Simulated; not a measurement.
A barrier at the coupled-cluster level

Start structure (AlNH8O4, singlet), relaxed at PBE0-D4/def2-TZVP:

```json
{"atom": "Al1", "x (Å)": "-0.1244", "y (Å)": "-0.7095", "z (Å)": "0.6575"}
{"atom": "O2", "x (Å)": "0.5591", "y (Å)": "0.7986", "z (Å)": "1.2266"}
{"atom": "O3", "x (Å)": "-1.8295", "y (Å)": "-0.8918", "z (Å)": "0.7880"}
{"atom": "O4", "x (Å)": "0.9234", "y (Å)": "-2.0339", "z (Å)": "0.9826"}
{"atom": "H5", "x (Å)": "0.0711", "y (Å)": "0.5613", "z (Å)": "-1.4978"}
{"atom": "N6", "x (Å)": "-0.0591", "y (Å)": "-0.4454", "z (Å)": "-1.3106"}
{"atom": "H7", "x (Å)": "0.6117", "y (Å)": "1.9340", "z (Å)": "-0.0639"}
{"atom": "O8", "x (Å)": "0.5385", "y (Å)": "2.2862", "z (Å)": "-0.9834"}
{"atom": "H9", "x (Å)": "1.3244", "y (Å)": "0.7394", "z (Å)": "1.7978"}
{"atom": "H10", "x (Å)": "-2.3161", "y (Å)": "-0.6970", "z (Å)": "1.5848"}
{"atom": "H11", "x (Å)": "0.5744", "y (Å)": "-2.8892", "z (Å)": "1.2231"}
{"atom": "H12", "x (Å)": "-0.9365", "y (Å)": "-0.7462", "z (Å)": "-1.7214"}
{"atom": "H13", "x (Å)": "0.6966", "y (Å)": "-0.9600", "z (Å)": "-1.7485"}
{"atom": "H14", "x (Å)": "-0.0337", "y (Å)": "3.0537", "z (Å)": "-0.9347"}
```

The step: AlH₃O₃ ([OH][Al]([OH])[OH]) + H₂O + NH₃ → AlNH₄O₂ ([NH2][Al]([OH])[OH]) + H₂O + H₂O (still joined by a long Al–O bond); bonds formed: O2–H7, H5–O8; bonds broken: H5–N6, H7–O8; bonds weakened to dative contacts: Al1–O2. Computed with an electronic-structure code (basis: def2-TZVPP and def2-QZVPP); correlated methods freeze the cores. Extrapolation: Hartree–Fock as exp(−7.88 √X), correlation as X^−2.97. Energies below are by CCSD(T) at an estimated basis limit (MP2 extrapolated from triple and quadruple zeta, plus CCSD(T) − MP2 in triple zeta).

Q: What are the electronic barrier and the energy of the step, from the start structure to the end structure? (To be estimated.)

A: Computed: Barrier 0.897 eV; step energy 0.770 eV (uphill); reverse barrier, their difference, 0.127 eV. Barrier and step energy count from the start structure, the reverse barrier from the end structure.

The saddle point: One imaginary mode of 667i cm⁻¹.
| pair | start (Å) | saddle (Å) | end (Å) |
| --- | --- | --- | --- |
| O2–H7 | 1.72 | 1.12 | 1.03 |
| H5–O8 | 1.86 | 1.13 | 1.03 |
| Al1–O2 | 1.75 | 1.86 | 1.91 |
| H5–N6 | 1.03 | 1.41 | 1.66 |
| H7–O8 | 0.99 | 1.31 | 1.51 |

Zero-point energy (harmonic, PBE0-D4): ZPE is 2.883 eV at the start and 2.741 eV at the saddle, so the barrier goes from 0.897 to 0.756 eV.

The T1 diagnostic stays at or below 0.011.

Labels in which every atom is bracketed show which atoms are joined, not bond orders.

For scale, one of the runs: CCSD(T)/def2-TZVPP, 309 basis functions, launched by `dft run in.yaml --threads 4 --pin off --events-out ev --progress --plain --max-ram 46080MiB --backend cuda --devices 0, --max-vram 37GiB`. Time: 9 s of wall clock on 4 CPU threads of an AMD EPYC 7R13 and a share of one NVIDIA H100; the host was shared. Peak host memory: 0.86 GiB.
